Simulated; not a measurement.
All-electron atom: the tantalum anion Ta0.25- in [Xe] 4f14 6s2 5d(up 2, down 1.25) (fractional occupations, a model configuration).

All-electron calculation, scalar-relativistic Kohn-Sham, PBE, spin-polarised, spherical densities, point nucleus. Program: a radial shooting solver on a logarithmic mesh with Libxc functionals.

Energy parts (hartree):
total: -15604.5869
kinetic: 17148.1735
electron-nucleus: -38547.3410
Hartree: 6109.7264
exchange-correlation: -315.1459

Orbitals (lengths in bohr, moments of r in powers of bohr; r(max) is where P^2 peaks; r(90%) holds 90 % of the orbital's charge):
| orbital | occ. | eigenvalue (hartree) | r(max) | r(90%) | <r> |
|---|---|---|---|---|---|
| 1s up | 1 | -2475.807 | 0.01167 | 0.0339 | 0.01866 |
| 1s down | 1 | -2475.807 | 0.01167 | 0.0339 | 0.01866 |
| 2s up | 1 | -425.3036 | 0.06684 | 0.122 | 0.07894 |
| 2s down | 1 | -425.3027 | 0.06684 | 0.122 | 0.07894 |
| 2p up | 3 | -372.6642 | 0.05476 | 0.115 | 0.07057 |
| 2p down | 3 | -372.6635 | 0.05476 | 0.115 | 0.07057 |
| 3s up | 1 | -97.37282 | 0.1886 | 0.300 | 0.2048 |
| 3s down | 1 | -97.37266 | 0.1886 | 0.300 | 0.2048 |
| 3p up | 3 | -81.71901 | 0.1865 | 0.306 | 0.2049 |
| 3p down | 3 | -81.71881 | 0.1865 | 0.306 | 0.2049 |
| 3d up | 5 | -63.46638 | 0.1520 | 0.288 | 0.1856 |
| 3d down | 5 | -63.46585 | 0.1520 | 0.288 | 0.1856 |
| 4s up | 1 | -19.79404 | 0.4288 | 0.659 | 0.4587 |
| 4s down | 1 | -19.79337 | 0.4288 | 0.659 | 0.4587 |
| 4p up | 3 | -14.66001 | 0.4496 | 0.709 | 0.4877 |
| 4p down | 3 | -14.65941 | 0.4496 | 0.709 | 0.4877 |
| 4d up | 5 | -8.09147 | 0.4614 | 0.785 | 0.5231 |
| 4d down | 5 | -8.09072 | 0.4614 | 0.785 | 0.5231 |
| 4f up | 7 | -0.83457 | 0.4413 | 1.07 | 0.6402 |
| 4f down | 7 | -0.83242 | 0.4413 | 1.07 | 0.6391 |
| 5s up | 1 | -2.61304 | 0.9887 | 1.59 | 1.101 |
| 5s down | 1 | -2.60390 | 0.9880 | 1.58 | 1.100 |
| 5p up | 3 | -1.38079 | 1.125 | 1.90 | 1.296 |
| 5p down | 3 | -1.36813 | 1.124 | 1.90 | 1.294 |
| 5d up | 2 | -0.07373 | 1.592 | 3.85 | 2.325 |
| 5d down | 1.25 | -0.05883 | 1.590 | 3.97 | 2.375 |
| 6s up | 1 | -0.14876 | 2.795 | 5.05 | 3.371 |
| 6s down | 1 | -0.13845 | 2.821 | 5.14 | 3.423 |

The highest occupied level is 5d down at -1.601 eV. Spin moment in Bohr magnetons: 0.75. Summed over all electrons, <r^2> = 76.71 bohr^2, which gives a Langevin (diamagnetic) susceptibility term of -60.8 x 10^-6 cm^3/mol. The density falls to 0.001 e/bohr^3 at r = 5.00 bohr.

Cost: the calculation behind this took 0.46 s (wall time) on one thread (processor not recorded).
